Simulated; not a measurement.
The structure below was handed to an optimiser as a first guess. GaBr3 (intended: SMILES [Br][Ga]([Br])[Br]), all coordinates scaled by 0.88.

```xyz
4

Ga    -0.0002     0.0004     0.0007
Br     1.9068    -0.3306    -0.5709
Br    -0.7109    -0.8543     1.6852
Br    -1.1957     1.1845    -1.1150
```
Charge 0, spin multiplicity 1.

What does the optimisation end at, by B3LYP (VWN5)/def2-TZVP, restricted?

After 5 energy evaluations the energy has fallen by 52.0 kcal/mol and the intended bonds are there. The end point (D3h): minimum.

Final geometry:
Bonds (Å): Ga1–Br2 2.284, Ga1–Br3 2.284, Ga1–Br4 2.284; angles (°): Br2–Ga1–Br3 120.0, Br2–Ga1–Br4 120.0, Br3–Ga1–Br4 120.0.

Bonds are judged by distance (1.2 times the sum of covalent radii, 1.32 for bridging hydrogen, 1.5 where pieces are held stiffly; atoms across a flat four-ring of two O, N, S or halogen bridges, and doubly bridged s-block atoms, are not joined).
